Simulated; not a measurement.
Ag4+, 43 electrons, occupied as [Kr] 4d7. Calculated with a radial shooting solver on a logarithmic mesh with Libxc functionals: scalar-relativistic Kohn-Sham, HCTH/407, spin-polarised, spherical densities, point nucleus; open shells are filled with parallel spins first (spin-orbit coupling, left out, can overturn this in heavy ions).

Normalised radial functions P(r) = r R(r), r in bohr:

```
   r/bohr * 3d down (the largest magnitude, 1.71, reaches the edge; | marks zero)
 0.001217 *
 0.001585 *
 0.002064 *
 0.002688 *
 0.003472 *
 0.004521 *
 0.005886 *
 0.007604 *
 0.009901 *
  0.01289 *
  0.01679 *
  0.02169 |*
  0.02824 |*
  0.03677 |  *
  0.04788 |    *
  0.06185 |        *
  0.08053 |              *
   0.1049 |                       *
   0.1365 |                                  *
   0.1764 |                                            *
   0.2297 |                                                     *
   0.2991 |                                                      *
   0.3863 |                                               *
    0.503 |                                 *
    0.655 |                  *
   0.8529 |       *
    1.102 | *
    1.435 *
    1.868 *
    2.432 *
    3.142 *
    4.091 *
```

3d down: eigenvalue -419.35 eV, 0 radial nodes, <r> = 0.345 bohr, 90 % of the charge inside 0.545 bohr.

Time and hardware: the calculation behind this took 0.22 s of wall time on one thread of Arm Neoverse V1. The host was shared with other jobs, which can slow a run.
